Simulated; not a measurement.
Reactions of `C=C[SiH2]N[SiH2]O`.

Calculated with an electronic-structure code (gas phase, PBE0-D4/def2-TZVP geometries, no zero-point term in ΔE). CBS: MP2 limit from def2 TZ/QZ plus the TZ coupled-cluster correction, frozen cores. This one scheme is used for every species. DFT in def2-TZVPP. For Br, Ge outer-core shells are correlated without core-valence functions, which leaves a few kJ/mol of doubt a bond. Scalar relativity is left out up to krypton. One conformer a species, not always the lowest.

```
                                                                           reaction  PBE-D4 (kJ/mol)
                     `C=C[SiH2]N[SiH2]O` + SiH₄ → `O[SiH2]N[SiH2][SiH3]` + ethylene               -5
                          `C=C[SiH2]N[SiH2]O` + HCl → `O[SiH2]N[SiH2]Cl` + ethylene             -103
`C=C[SiH2]N[SiH2]O` + `F[SiH](F)S[SiH3]` → `C=C[SiH2]S[SiH](F)F` + `O[SiH2]N[SiH3]`               -6
                                      `C=C[SiH2]N[SiH2]O` → `C=C[SiH2]N` + `O[SiH]`              248
                             `C=C[SiH2]N[SiH2]O` + H₂ → `O[SiH2]N[SiH3]` + ethylene              -10
                                        `C=C[SiH2]N[SiH2]O` → `C=C[Si](N)(O)[SiH3]`               35
             `C=C[SiH2]N[SiH2]O` + `[OH][GeH3]` → `O[SiH2][O][GeH3]` + `C=C[SiH2]N`              -46
                           `C=C[SiH2]N[SiH2]O` + NH₃ → `N[SiH2]N[SiH2]O` + ethylene              -51
        `C=C[SiH2]N[SiH2]O` + `O=C([SiH3])S` → `C=C[SiH2]C(=O)S` + `O[SiH2]N[SiH3]`                1
             `C=C[SiH2]N[SiH2]O` + `[ZnH][Br]` → `C=C[SiH2]Br` + `O[SiH2][NH][ZnH]`               71
```

Problem. Give the CCSD(T)/CBS values in the same order. (Estimate.)

Solution. The program gave: 7, -107, -4, 262, -14, 57, -52, -58, 0, 76 kJ/mol.

Largest T1 diagnostic: 0.017, for `O=C([SiH3])S`.

Wall times of runs on species here (2 to 15 atoms): PBE-D4/def2-TZVPP single point (22 runs), 0.1 to 8 s each on 2 to 4 threads, plus one NVIDIA H100 GPU for 4 of the runs; PBE0-D4/def2-TZVP relaxation (22 runs), 0.15 s to 1.7 min each on 2 to 4 threads, plus one NVIDIA H100 GPU for 4 of the runs. They ran on various AMD EPYC, Arm Neoverse and Intel Xeon processors (where recorded). Some hosts and some GPUs were shared with other jobs. The program was a development build.
